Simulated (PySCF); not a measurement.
In(H)(Me)2(SH2) (C₂H₉InS), SMILES S.[CH3][InH][CH3] (of its parts, which are bonded in the computed structure), neutral, multiplicity 1. Atoms are numbered in the order given.

```xyz
13

In    -0.0835    -0.4026    -0.4623
H     -1.2104    -1.6946    -0.1276
C      2.0393    -0.7265    -0.0746
H      2.1997    -1.3307     0.8314
H      2.5748     0.2294     0.0355
H      2.4970    -1.2675    -0.9183
C     -0.6973     1.3125    -1.6518
H     -1.7130     1.6379    -1.3819
H     -0.7032     1.0449    -2.7203
H     -0.0053     2.1580    -1.5206
S     -0.5153     0.8791     2.1165
H     -0.0241    -0.1586     2.8279
H      0.6712     1.5248     2.1219
```

Geometry: PBE0-D3(BJ)/def2-SVP. The structure was generated by enumeration; whether it is a known compound was not checked. The def2 effective core potentials stand for the cores of In; spin–orbit coupling is left out.

The numbers are results of PBE0-D3(BJ)/def2-SVP (PySCF), not measurements.

Frequencies are harmonic and unscaled.

```json
[
 {"mode": "1", "ν (cm⁻¹)": "32", "IR (km/mol)": "14.9", "Raman (Å⁴/amu)": "1.2", "depolarisation": "0.75", "moving atoms (share of kinetic energy)": "H 89 %, C 9 %"},
 {"mode": "2", "ν (cm⁻¹)": "64", "IR (km/mol)": "0.1", "Raman (Å⁴/amu)": "0.1", "depolarisation": "0.72", "moving atoms (share of kinetic energy)": "H 97 %"},
 {"mode": "3", "ν (cm⁻¹)": "74", "IR (km/mol)": "3.0", "Raman (Å⁴/amu)": "1.6", "depolarisation": "0.74", "moving atoms (share of kinetic energy)": "C 42 %, H 30 %, S 23 %"},
 {"mode": "4", "ν (cm⁻¹)": "81", "IR (km/mol)": "0.4", "Raman (Å⁴/amu)": "0.2", "depolarisation": "0.74", "moving atoms (share of kinetic energy)": "H 96 %"},
 {"mode": "5", "ν (cm⁻¹)": "91", "IR (km/mol)": "3.6", "Raman (Å⁴/amu)": "1.2", "depolarisation": "0.70", "moving atoms (share of kinetic energy)": "C 45 %, H 32 %, In 13 %, S 10 %"},
 {"mode": "6", "ν (cm⁻¹)": "116", "IR (km/mol)": "4.3", "Raman (Å⁴/amu)": "3.2", "depolarisation": "0.75", "moving atoms (share of kinetic energy)": "C 54 %, H 34 %, In 12 %"},
 {"mode": "7", "ν (cm⁻¹)": "137", "IR (km/mol)": "6.1", "Raman (Å⁴/amu)": "0.1", "depolarisation": "0.19", "moving atoms (share of kinetic energy)": "S 75 %, In 21 %"},
 {"mode": "8", "ν (cm⁻¹)": "322", "IR (km/mol)": "3.4", "Raman (Å⁴/amu)": "1.1", "depolarisation": "0.56", "moving atoms (share of kinetic energy)": "H 95 %"},
 {"mode": "9", "ν (cm⁻¹)": "345", "IR (km/mol)": "44.8", "Raman (Å⁴/amu)": "8.2", "depolarisation": "0.70", "moving atoms (share of kinetic energy)": "H 94 %"},
 {"mode": "10", "ν (cm⁻¹)": "453", "IR (km/mol)": "115.1", "Raman (Å⁴/amu)": "4.6", "depolarisation": "0.74", "moving atoms (share of kinetic energy)": "H 84 %, C 10 %"},
 {"mode": "11", "ν (cm⁻¹)": "466", "IR (km/mol)": "51.2", "Raman (Å⁴/amu)": "18.4", "depolarisation": "0.72", "moving atoms (share of kinetic energy)": "H 95 %"},
 {"mode": "12", "ν (cm⁻¹)": "483", "IR (km/mol)": "19.1", "Raman (Å⁴/amu)": "34.1", "depolarisation": "0.09", "moving atoms (share of kinetic energy)": "C 71 %, H 23 %"},
 {"mode": "13", "ν (cm⁻¹)": "508", "IR (km/mol)": "6.5", "Raman (Å⁴/amu)": "14.7", "depolarisation": "0.73", "moving atoms (share of kinetic energy)": "C 56 %, H 34 %, In 11 %"},
 {"mode": "14", "ν (cm⁻¹)": "640", "IR (km/mol)": "5.9", "Raman (Å⁴/amu)": "0.1", "depolarisation": "0.29", "moving atoms (share of kinetic energy)": "H 85 %, C 14 %"},
 {"mode": "15", "ν (cm⁻¹)": "700", "IR (km/mol)": "72.8", "Raman (Å⁴/amu)": "5.1", "depolarisation": "0.75", "moving atoms (share of kinetic energy)": "H 85 %, C 15 %"},
 {"mode": "16", "ν (cm⁻¹)": "703", "IR (km/mol)": "119.5", "Raman (Å⁴/amu)": "1.6", "depolarisation": "0.75", "moving atoms (share of kinetic energy)": "H 81 %, C 17 %"},
 {"mode": "17", "ν (cm⁻¹)": "731", "IR (km/mol)": "72.0", "Raman (Å⁴/amu)": "2.4", "depolarisation": "0.60", "moving atoms (share of kinetic energy)": "H 81 %, C 18 %"},
 {"mode": "18", "ν (cm⁻¹)": "1179", "IR (km/mol)": "5.0", "Raman (Å⁴/amu)": "1.8", "depolarisation": "0.65", "moving atoms (share of kinetic energy)": "H 81 %, C 19 %"},
 {"mode": "19", "ν (cm⁻¹)": "1182", "IR (km/mol)": "1.1", "Raman (Å⁴/amu)": "14.9", "depolarisation": "0.75", "moving atoms (share of kinetic energy)": "H 97 %"},
 {"mode": "20", "ν (cm⁻¹)": "1183", "IR (km/mol)": "0.5", "Raman (Å⁴/amu)": "13.1", "depolarisation": "0.10", "moving atoms (share of kinetic energy)": "H 83 %, C 17 %"},
 {"mode": "21", "ν (cm⁻¹)": "1429", "IR (km/mol)": "1.4", "Raman (Å⁴/amu)": "14.0", "depolarisation": "0.75", "moving atoms (share of kinetic energy)": "H 95 %"},
 {"mode": "22", "ν (cm⁻¹)": "1432", "IR (km/mol)": "0.1", "Raman (Å⁴/amu)": "1.8", "depolarisation": "0.74", "moving atoms (share of kinetic energy)": "H 95 %"},
 {"mode": "23", "ν (cm⁻¹)": "1435", "IR (km/mol)": "2.1", "Raman (Å⁴/amu)": "15.8", "depolarisation": "0.75", "moving atoms (share of kinetic energy)": "H 95 %"},
 {"mode": "24", "ν (cm⁻¹)": "1437", "IR (km/mol)": "1.1", "Raman (Å⁴/amu)": "5.8", "depolarisation": "0.64", "moving atoms (share of kinetic energy)": "H 95 %"},
 {"mode": "25", "ν (cm⁻¹)": "1737", "IR (km/mol)": "289.3", "Raman (Å⁴/amu)": "188.4", "depolarisation": "0.16", "moving atoms (share of kinetic energy)": "H 99 %"},
 {"mode": "26", "ν (cm⁻¹)": "2716", "IR (km/mol)": "4.3", "Raman (Å⁴/amu)": "108.9", "depolarisation": "0.09", "moving atoms (share of kinetic energy)": "H 97 %"},
 {"mode": "27", "ν (cm⁻¹)": "2740", "IR (km/mol)": "2.6", "Raman (Å⁴/amu)": "72.2", "depolarisation": "0.74", "moving atoms (share of kinetic energy)": "H 97 %"},
 {"mode": "28", "ν (cm⁻¹)": "3051", "IR (km/mol)": "16.0", "Raman (Å⁴/amu)": "127.5", "depolarisation": "0.01", "moving atoms (share of kinetic energy)": "H 97 %"},
 {"mode": "29", "ν (cm⁻¹)": "3056", "IR (km/mol)": "13.0", "Raman (Å⁴/amu)": "152.2", "depolarisation": "0.01", "moving atoms (share of kinetic energy)": "H 97 %"},
 {"mode": "30", "ν (cm⁻¹)": "3156", "IR (km/mol)": "8.7", "Raman (Å⁴/amu)": "107.4", "depolarisation": "0.74", "moving atoms (share of kinetic energy)": "H 91 %, C 9 %"},
 {"mode": "31", "ν (cm⁻¹)": "3161", "IR (km/mol)": "8.3", "Raman (Å⁴/amu)": "110.5", "depolarisation": "0.75", "moving atoms (share of kinetic energy)": "H 91 %, C 9 %"},
 {"mode": "32", "ν (cm⁻¹)": "3163", "IR (km/mol)": "11.2", "Raman (Å⁴/amu)": "85.2", "depolarisation": "0.75", "moving atoms (share of kinetic energy)": "H 90 %, C 10 %"},
 {"mode": "33", "ν (cm⁻¹)": "3173", "IR (km/mol)": "8.2", "Raman (Å⁴/amu)": "91.5", "depolarisation": "0.75", "moving atoms (share of kinetic energy)": "H 90 %, C 10 %"}
]
```
